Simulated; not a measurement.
All-electron atom: Md IV in [Rn] 5f12 (the NIST ground configuration). Method: Dirac Kohn-Sham, PBE, spin-unpolarised, spherical densities, point nucleus; open shells fill j = l - 1/2 first; computed with a radial shooting solver on a logarithmic mesh with Libxc functionals. Some entries of the table are withheld. Estimate them.

orbital  occ.  eigenvalue (hartree)  <r^2> (bohr^2)  <r> (bohr)
1s1/2       2             -5375.428       0.0001977     0.01177
2s1/2       2             -1042.224        0.002867     0.04853
2p1/2       2                   (1)        0.001932     0.03875
2p3/2       4                   (2)        0.003089     0.05031
3s1/2       2             -271.3651         0.01867      0.1271
3p1/2       2             -255.5847         0.01662      0.1188
3p3/2       4             -202.0595         0.02264      0.1395
3d3/2       4             -178.3307         0.01678      0.1196
3d5/2       6             -168.1537         0.01835      0.1255
4s1/2       2             -73.49330         0.08501      0.2741
4p1/2       2             -66.22251         0.08389         (3)
4p3/2       4             -51.62622          0.1094         (4)
4d3/2       4                   (5)          0.1062      0.3037
4d5/2       6                   (6)          0.1139      0.3148
4f5/2       6             -23.19893          0.1025      0.2971
4f7/2       8             -22.48090          0.1060      0.3024
5s1/2       2             -17.78318          0.3457      0.5558
5p1/2       2             -14.77934          0.3682      0.5723
5p3/2       4             -10.96627          0.4808      0.6543
5d3/2       4              -6.64952          0.5777      0.7132
5d5/2       6              -6.08804          0.6236      0.7409
6s1/2       2              -3.35683           1.654         (7)
6p1/2       2              -2.44973           2.035         (8)
6p3/2       4              -1.83709           2.874         (9)
5f5/2       6              -1.34467           1.260       1.021
5f7/2       6              -1.26143           1.344       1.053

Answer. 
(1) 2p1/2 eigenvalue (hartree): -1007.176
(2) 2p3/2 eigenvalue (hartree): -780.4275
(3) 4p1/2 <r> (bohr): 0.2712
(4) 4p3/2 <r> (bohr): 0.3103
(5) 4d3/2 eigenvalue (hartree): -40.46966
(6) 4d5/2 eigenvalue (hartree): -37.90013
(7) 6s1/2 <r> (bohr): 1.217
(8) 6p1/2 <r> (bohr): 1.346
(9) 6p3/2 <r> (bohr): 1.600

Run time: the run behind this needed 0.17 s of wall time on one thread (processor not recorded).
